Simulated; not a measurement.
C5H8O2 can be A, `C=C(C)C(=O)OC`, or B, `C=CCOC(C)=O`.

Isolated molecules relaxed with PBE0-D4/def2-TZVP; ΔE leaves out vibrations. CCSD(T)/CBS is the MP2 limit (def2-TZVPP, def2-QZVPP) plus CCSD(T) − MP2 in def2-TZVPP, frozen cores. Functionals use def2-TZVPP. B3LYP here is the variant with VWN-RPA as its local correlation; programs differ in this. One conformer a species, not always the lowest.

Task: Which is lower in electronic energy at CCSD(T)/CBS, and by how much? (Estimate.)

Result: the program gave: A, by 1.3 kcal/mol.

Task: Give E(B) − E(A) in kcal/mol with B3LYP, B2PLYP, B3LYP-D4, MP2/def2-TZVPP, PBE-D4, HF/def2-TZVPP, PBE0-D4. (Estimate.)

Result: the program gave: B3LYP 1.2, B2PLYP 1.5, B3LYP-D4 1.8, MP2/def2-TZVPP 2.2, PBE-D4 2.2, HF/def2-TZVPP -0.1, PBE0-D4 1.9. None reverses the order clearly.

Largest T1 diagnostic: 0.014.

In def2-TZVPP, CCSD(T) changes the Hartree–Fock value by +1.6 kcal/mol (the triples alone add +0.5 kcal/mol) and MP2 changes it by +2.3 kcal/mol.

Wall-clock times of runs on species here (15 atoms): PBE0-D4/def2-TZVPP single point (2 runs), 2.1 to 4.8 s each; PBE0-D4/def2-TZVP relaxation (2 runs), 26 to 68 s each. They ran on one NVIDIA H100 GPU, with 2 threads of AMD EPYC 7R13. The hosts and some GPUs were shared, so the times are rough. The program was a development build.
